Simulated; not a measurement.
Values are calculated unless marked as measured or tabulated.
Q: The americium ion Am+, 94 electrons, occupied as [Rn] 5f7 6d1 (not the ground configuration). Level of theory: Dirac Kohn-Sham, PBEsol, spin-unpolarised, spherical densities, finite nucleus; open shells fill j = l - 1/2 first; Fermi nuclear charge, rms radius 5.9048 fm (a radial shooting solver on a logarithmic mesh with Libxc functionals).

Spin-orbit splittings of the eigenvalues, e(l+1/2) - e(l-1/2), with zeta = 2 splitting/(2l+1) and mean radii in bohr:

shell  occ.  splitting (eV)  zeta (eV)  <r> j=l-1/2  <r> j=l+1/2
2p        6            4492       2995      0.04334      0.05398
3p        6            1044      695.7       0.1314       0.1505
3d       10           208.0      83.19       0.1295       0.1351
4p        6           276.6      184.4       0.3015       0.3389
4d       10           50.35      20.14       0.3342       0.3452
4f       14           13.48      3.852       0.3314       0.3367
5p        6           68.12      45.41       0.6494       0.7294
5d       10               ?          ?       0.8095       0.8377
5f        7           1.138     0.3251        1.345        1.407
6p        6           10.49      6.990        1.563        1.830
6d        1          0.5139     0.2055        3.060        3.260

Estimate the 5d splitting.

A: 10.13 eV (zeta = 4.054 eV).

The run behind this took 0.23 s of wall time on one thread (processor not recorded).
